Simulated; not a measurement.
The lithium ion Li2+, 1 electrons, occupied as 2p1 (not the ground configuration). Calculated with a radial shooting solver on a logarithmic mesh with Libxc functionals: non-relativistic Kohn-Sham, r2SCAN, spin-polarised, spherical densities, point nucleus; open shells are filled with parallel spins first; meta-GGA in the generalised Kohn-Sham scheme.

Normalised radial functions P(r) = r R(r), r in bohr:

```
   r/bohr * 2p up (the largest magnitude, 0.76, reaches the edge; | marks zero)
  0.03889 *
  0.04674 *
  0.05664 |*
  0.06808 |*
  0.08183 |*
  0.09915 | *
   0.1192 |  *
   0.1433 |   *
   0.1736 |    *
   0.2086 |      *
   0.2508 |        *
   0.3039 |            *
   0.3653 |                *
   0.4391 |                     *
    0.532 |                           *
   0.6395 |                                  *
   0.7686 |                                         *
   0.9314 |                                               *
    1.119 |                                                    *
    1.346 |                                                      *
     1.63 |                                                    *
     1.96 |                                              *
    2.356 |                                     *
    2.854 |                          *
    3.431 |               *
    4.124 |        *
    4.997 |  *
    6.007 |*
```

2p up: eigenvalue -24.822 eV, 0 radial nodes, <r> = 1.70 bohr, 90 % of the charge inside 2.71 bohr.

Time and hardware: the calculation behind this took 0.06 s (wall time) on one thread (processor not recorded).
